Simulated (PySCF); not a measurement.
**²⁹Si chemical shifts**

Method: GFN2-xTB structure, σ from GIAO-PBE0/pcSseg-1, in PySCF (in vacuum, non-relativistic Hamiltonian, one computed conformer, rapidly exchanging positions averaged).

Shieldings were converted by a linear fit to measured shifts: ²⁹Si (scatter 8.9 ppm rms, 25.8 ppm with the 6 outliers that the fit left out vs TMS, solution or neat liquid). A few per cent of atoms miss by over 2 rms, more outside the fitted compound classes.

Give the ²⁹Si shifts of `CCO[C@@H]1C=C[C@@H](Cl)[C@H]1[SiH3]`, `N#Cc1nncnc1[SiH3]`, `CN([SiH2][SiH3])C1CCC1`, `CC[Si@H](F)C1=CCOC1=O`, `CN[Si@@H]1CC[C@@H](C)[SiH2]1`, `F/C(=C/[SiH3])[SiH2]P`.

## Answers


| compound | environment | δ (ppm) |
| --- | --- | --- |
| CCO[C@@H]1C=C[C@@H](Cl)[C@H]1[SiH3] | silicon bonded to C, 3 H | -66.9 |
| N#Cc1nncnc1[SiH3] | silicon bonded to C, 3 H | -63.6 |
| [CH3:1][N:2]([SiH2:3][SiH3:4])[CH:5]1[CH2:6][CH2:7][CH2:8]1 | Si3: silicon bonded to N, Si, 2 H | -52.9 |
| [CH3:1][N:2]([SiH2:3][SiH3:4])[CH:5]1[CH2:6][CH2:7][CH2:8]1 | Si4: silicon bonded to Si, 3 H | -106.9 |
| CC[Si@H](F)C1=CCOC1=O | silicon bonded to 2 C, F, H | 2.4 |
| [CH3:1][NH:2][Si@@H:3]1[CH2:4][CH2:5][C@@H:6]([CH3:7])[SiH2:8]1 | Si3: silicon bonded to C, N, Si, H, in a 5-membered ring | -14.7 |
| [CH3:1][NH:2][Si@@H:3]1[CH2:4][CH2:5][C@@H:6]([CH3:7])[SiH2:8]1 | Si8: silicon bonded to C, Si, 2 H, in a 5-membered ring | -63.1 |
| [F:1]/[C:2](=[CH:3]/[SiH3:4])[SiH2:5][PH2:6] | Si5: silicon bonded to C, P, 2 H | -54.5 |
| [F:1]/[C:2](=[CH:3]/[SiH3:4])[SiH2:5][PH2:6] | Si4: silicon bonded to C, 3 H | -77.3 |

Timing: 6 timed runs behind this (PBE0/pcSseg-1 NMR shielding; inputs of 13 to 23 atoms) took 43 s to 1.8 min of wall time each (median 90 s), on one thread of various AMD EPYC, Arm Neoverse and Intel Xeon processors. The hosts were shared with other jobs, which can slow a run.
